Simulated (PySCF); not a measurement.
Core-level binding energies of Ge(SH)2Me2

Ge(SH)2Me2, C₂H₈GeS₂.
Geometry (PBE0-D3(BJ)/def2-SVP, Å), atoms numbered from 1 in this order:
```xyz
13
C2H8GeS2 angstrom
Ge     0.2031   -0.0026    0.1506
S      0.1832    0.0722    2.3858
H      0.9048   -1.0608    2.5269
S      2.3078   -0.1049   -0.6000
H      2.7089    1.0031    0.0589
C     -0.6777    1.6319   -0.4275
H     -1.7362    1.6171   -0.1286
H     -0.6115    1.7123   -1.5221
H     -0.1915    2.5082    0.0234
C     -0.6419   -1.6220   -0.5161
H     -0.0866   -2.5060   -0.1721
H     -0.6584   -1.6172   -1.6160
H     -1.6734   -1.6834   -0.1410
```

The calculation used PySCF, delta-SCF UKS SCAN, pcX-2 on the ionised atom, pcseg-1 elsewhere, spin-free X2C. Each binding energy is the total energy of the core-ionised species, with the hole localised on one atom, minus that of the ground state; both are solved self-consistently, so orbital relaxation is included.

Q: What binding energy does each computed site have?

A: 
```tsv
atom(s)	bonded to	level	binding energy (eV)	count
C6/C10	3 H and Ge	C 1s	290.42	2
S2/S4	H and Ge	S 1s	2476.66	2
```

Q: Express the binding energy of C 1s of C6/C10 in atomic units and per mole.

A: 290.42 eV = 10.6727 Eh = 28021 kJ/mol.

The first atom of each set that the bonding makes equivalent was ionised and stands for the set. Not every level is listed. No level of germanium is listed. Isolated species at its PBE0-D3(BJ)/def2-SVP geometry (one conformer only).

Timing: the PySCF run behind this (13 atoms in its input) took 48 s (wall time) on one thread of Intel Xeon at 2.5 GHz, with a peak memory of 0.51 GiB. The host was shared, so the time is rough.
